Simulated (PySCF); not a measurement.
B(Cl)2(Me)(OH2) (CH5BCl2O), SMILES CB(Cl)Cl.O (of its parts, which are bonded in the computed structure), neutral, multiplicity 1. Atoms are numbered in the order given.

```xyz
10

B     -0.0857     0.3214     0.0000
Cl    -0.2414    -0.6874     1.5444
Cl    -0.2414    -0.6874    -1.5444
C     -0.8179     1.7163     0.0000
H     -0.5674     2.3090    -0.8946
H     -0.5674     2.3090     0.8946
H     -1.9089     1.5615     0.0000
O      1.5934     0.6252     0.0000
H      1.9204     0.1429    -0.7832
H      1.9204     0.1429     0.7832
```

The structure is a stationary point at B3LYP-D3(BJ)/def2-SVP. The structure was generated by enumeration; whether it is a known compound was not checked.

The numbers are results of HF/pcSseg-1 (PySCF), not measurements.

GIAO shieldings, no solvent; atoms alike by connectivity are averaged. δ = σ(ref) − σ: ¹¹B against BF3 (σ = 102.7 ppm); ³⁵Cl against HCl (σ = 958.2 ppm); ¹³C against TMS (σ = 192.6 ppm); ¹H against TMS (σ = 31.99 ppm); ¹⁷O against H2O (σ = 333.0 ppm), references at their B3LYP-D3(BJ)/def2-TZVP geometries, non-relativistic (without spin–orbit terms, shifts of atoms bonded to Cl or Br come out too high).

Q: Estimate the chemical shifts. (Estimate from the structure and the level; the computed values follow.)

A: 
| nucleus | atoms | count | δ (ppm) |
|---|---|---|---|
| ¹¹B | B1 | 1 | 7.6 |
| ³⁵Cl | Cl2, Cl3 | 2 | 74.3 |
| ¹³C | C4 | 1 | 14.3 |
| ¹H | H9, H10 | 2 | 5.10 |
| ¹H | H5, H6, H7 | 3 | 0.98 |
| ¹⁷O | O8 | 1 | 103.6 |
